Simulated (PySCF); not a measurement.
B(H)2(F)(AsH3) (AsBFH5), SMILES BF.[AsH3] (of its parts, which are bonded in the computed structure), neutral, multiplicity 1.

Coordinates come from a B3LYP-D3(BJ)/def2-SVP optimisation.

Level of theory: HF/def2-TZVPD (PySCF).

The molecule is in vacuum.

The total energy is -2361.30534 hartree, the point group is Cs and the highest occupied level comes out as -10.80 eV. The lowest empty level comes out as 1.47 eV, the orbital gap comes out as 12.27 eV and the dipole moment is 0.552 e·Å. The quadrupole, principal values (traceless, Buckingham form, about the centre of nuclear charge) is -4.96, 2.44, 2.52 D·Å and the mean static polarisability is 51.3 bohr³ (7.59 Å³). The polarisability, principal values is 45.1, 46.5, 62.1 bohr³.
